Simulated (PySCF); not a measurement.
Choosing a molecule for a target property.

All species are isolated and taken at one optimised geometry, non-relativistic unless stated; the electronic structure was computed with PySCF and density fitting.

The conformers computed, where there is a choice (atom-mapped SMILES and torsion angles):
- `[CH2+:1][C:2]=[C:3]([CH3:4])[CH2:5][C:6]#[C:7][CH3:8]`: C2–C3–C5–C6 180°
- `[NH2:1][Si@@H:2]1[CH:3][CH2:4][CH:5]=[CH:6]1`: H–N1–Si2–C3 49°, H–N1–Si2–C3 -173°
- `[H]/[N:1]=[CH:2]\[CH:3]1[CH2:4][SiH:5][CH2:6]1`: N1–C2–C3–C4 -123°
- `[CH3:1][C:2](=[O:3])[O:4][C@H:5]([CH3:6])[CH:7][OH:8]`: C1–C2–O4–C5 177°, C2–O4–C5–C6 -163°, O4–C5–C7–O8 -76°, H–O8–C7–C5 8°
- `[SiH3:1][CH:2][C@@H:3]1[CH:4]=[N:5]1`: Si1–C2–C3–C4 -157°

Question: Wanted: smallest rotational constant between 1.3 GHz and 1.7 GHz (GFN2-xTB) and isotropic g value below 2.0032 (unrestricted B3LYP/pcH-1, mean-field spin–orbit), at GFN2-xTB geometries. Which candidate meets both?
A. `C[C]1C=NN(C)[CH+]1` [radical]
B. `[CH2+][C]=C(C)CC#CC` [radical]
C. `[H]/N=C\C1C[SiH]C1` [radical]
D. `[SiH3][CH][C@@H]1C=N1` [radical]
E. `N[Si@@H]1[CH]CC=C1` [radical]
F. `CC(=O)O[C@H](C)[CH]O` [radical]

Answer: A. Computed values:
```csv
species,smallest rotational constant,isotropic g value
[CH2+][C]=C(C)CC#CC [radical],0.754 GHz,2.00413
CC(=O)O[C@H](C)[CH]O [radical],1.145 GHz,2.00309
[H]/N=C\C1C[SiH]C1 [radical],1.493 GHz,2.00332
C[C]1C=NN(C)[CH+]1 [radical],1.630 GHz,2.00270
[SiH3][CH][C@@H]1C=N1 [radical],1.752 GHz,2.00244
N[Si@@H]1[CH]CC=C1 [radical],1.880 GHz,2.00258
```

Cost: 6 timed runs behind this (inputs of 11 to 18 atoms) took 26 to 73 s of wall time each (median 50 s), on one thread of various AMD EPYC and Arm Neoverse processors. The hosts were shared, so the times are rough.
